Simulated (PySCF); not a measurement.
**MP2, SCS-MP2 and SOS-MP2 from spin components**

System: C5H9O (SMILES [OH+]=C1CCCC1), charge +1, singlet, at a GFN2-xTB geometry. Level: MP2/3-21G (PySCF). Sums are taken with unrounded values, so a last digit can differ.

Here is a job for PySCF.
```python
from pyscf import gto, scf, mp

mol = gto.Mole()
mol.atom = '''
    O     1.983314   -0.639902   -0.027281
    C     0.782455   -0.234074   -0.004646
    C     0.316890    1.129092    0.268542
    C    -1.167308    1.118337   -0.124280
    C    -1.589159   -0.331791    0.126470
    C    -0.342044   -1.136867   -0.256872
    H     2.689350    0.019434    0.123154
    H     0.410191    1.292084    1.352216
    H     0.913370    1.909363   -0.209952
    H    -1.754809    1.827614    0.451615
    H    -1.271794    1.369787   -1.179698
    H    -1.820520   -0.485856    1.180411
    H    -2.461332   -0.615740   -0.455143
    H    -0.343136   -1.359106   -1.333357
    H    -0.232840   -2.106548    0.233721
'''
mol.basis = '3-21g'
mol.charge = 1
mol.spin = 0
mol.verbose = 3
mol.build()

mf = scf.RHF(mol)
mf.kernel()

pt = mp.MP2(mf, frozen=6)
pt.kernel()
print('E(MP2) = %.10f' % pt.e_tot)
mf.analyze()
```

It gave an SCF energy of -267.698504 Eh, a same-spin correlation energy of -0.129287 Eh and an opposite-spin one of -0.425068 Eh.

Task: Work out the MP2, SCS-MP2 (6/5 and 1/3) and SOS-MP2 (1.3 and 0) correlation and total energies.

Result: MP2: -0.425068 + (-0.129287) = -0.554355 Eh, total -268.252859 Eh, as the program printed. SCS-MP2: 1.2 × (-0.425068) + (-0.129287)/3 = -0.553177 Eh, total -268.251681 Eh. SOS-MP2: 1.3 × (-0.425068) = -0.552588 Eh, total -268.251092 Eh. Opposite spins carry 77 % of the MP2 correlation; same-spin pairs are already kept apart by exchange.
